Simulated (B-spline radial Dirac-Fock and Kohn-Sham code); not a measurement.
# Form factor and incoherent scattering function of Am⁶⁷⁺

System: Am⁶⁷⁺, configuration [Ar] 3d10.

Input file task.json (cfg lists n, l and occupation; rrms is the nuclear radius in fm):

```json
{"items": [{
  "Z": 95,
  "q": 67,
  "cfg": [[1, 0, 2], [2, 0, 2], [2, 1, 6], [3, 0, 2], [3, 1, 6], [3, 2, 10]],
  "A": 243,
  "rrms": 5.9048,
  "do": ["scatter"],
  "s": [0.0, 0.07, 0.09, 0.11, 0.14, 0.17, 0.21, 0.27, 0.33, 0.42, 0.52, 0.65, 0.82, 1.03, 1.28, 1.61, 2.01, 2.52, 3.15, 3.95, 4.94, 6.19, 7.74],
  "pz": [0, 0.1, 0.15, 0.21, 0.31, 0.46, 0.67, 0.97, 1.4, 2.1, 3.0, 4.4, 6.5, 9.4, 14.0, 20.0, 29.0, 43.0, 63.0, 92.0, 130.0],
  "hv_scatter": [1000, 2000, 10000, 20000, 30000, 50000, 200000, 500000]
}]}
```

Run with: `python xray_run.py task.json out`

Level of theory: configuration-average Dirac-Fock orbitals; a radial finite-basis atomic code. f₀ is the Fourier transform of the spherical electron density, S the Waller-Hartree incoherent function, and s = sin θ/λ. The electron scattering factor follows from the Mott-Bethe formula f_e = 0.023934 Å⁻¹·(Z − f₀)/s².

| s (Å⁻¹) | f₀ | S | f_e (Å) |
| --- | --- | --- | --- |
| 0 | 28.000 | 0.000 | – |
| 0.07 | 27.986 | 0.012 | 327.331 |
| 0.09 | 27.976 | 0.020 | 198.043 |
| 0.11 | 27.965 | 0.030 | 132.597 |
| 0.14 | 27.943 | 0.048 | 81.885 |
| 0.17 | 27.915 | 0.071 | 55.557 |
| 0.21 | 27.871 | 0.109 | 36.432 |
| 0.27 | 27.787 | 0.179 | 22.067 |
| 0.33 | 27.683 | 0.267 | 14.795 |
| 0.42 | 27.489 | 0.430 | 9.160 |
| 0.52 | 27.221 | 0.653 | 5.999 |
| 0.65 | 26.796 | 1.006 | 3.864 |
| 0.82 | 26.117 | 1.566 | 2.452 |
| 1.03 | 25.107 | 2.388 | 1.577 |
| 1.28 | 23.703 | 3.511 | 1.042 |
| 1.61 | 21.616 | 5.142 | 0.678 |
| 2.01 | 18.922 | 7.191 | 0.451 |
| 2.52 | 15.573 | 9.694 | 0.299 |
| 3.15 | 12.023 | 12.407 | 0.200 |
| 3.95 | 8.805 | 15.198 | 0.132 |
| 4.94 | 6.558 | 17.852 | 0.087 |
| 6.19 | 5.225 | 20.320 | 0.056 |
| 7.74 | 4.268 | 22.458 | 0.036 |

f₀ starts at the number of electrons, 28, and has fallen to half at s ≈ 2.80 Å⁻¹. The sum of ⟨r²⟩ over the electrons is 0.3982 bohr². For an ion f_e diverges as s goes to zero, because of the net charge.

Values without a named source are computed, but for edge energies of neutral atoms, which are taken from tables.
